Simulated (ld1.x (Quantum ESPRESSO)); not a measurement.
# Building the TM potential for Po (Z = 84) (Wu–Cohen, scalar-relativistic).

polonium (Po), norm-conserving Troullier–Martins (Kleinman–Bylander form), made with ld1.x (Quantum ESPRESSO) 7.5 (Wu–Cohen, scalar-relativistic). Core [Xe] 4f14 5d10, reference 6s2 6p4. Waves: 6s (bound): rc 1.85 bohr; 6p (bound): rc 1.95 bohr. Local part: the p channel. Core correction: none.

All-electron outer shells of the reference configuration (Wu–Cohen, scalar-relativistic, ld1.x):

```
shell  level (eV)  outermost node (bohr)  outermost maximum (bohr)
   5p     -106.13                   0.47                      0.83
   5d      -33.17                   0.50                      0.99
   6s      -16.97                   0.96                      1.79
   6p       -5.65                   1.11                      2.30
```

Results:

```json
{
  "Cutoffs needed": "30 Ry and 55 Ry (the cutoffs (Ry, on a coarse ladder) from which the occupation-weighted sum of valence levels, in a spherical-Bessel basis at the reference potential, stays within 10 and 1 mRy of its value at 400 Ry)",
  "Ghost test": "no extra level below or beside the all-electron valence levels (s, p, d, f tested) (spherical-Bessel basis up to 400 Ry, 20 bohr box)",
  "Largest excitation error": "+62 meV (all-electron minus pseudo) for 6s0 6p6, out of 7 test configurations"
}
```

Generation and tests took about 2.6 s on one core of a shared server CPU.
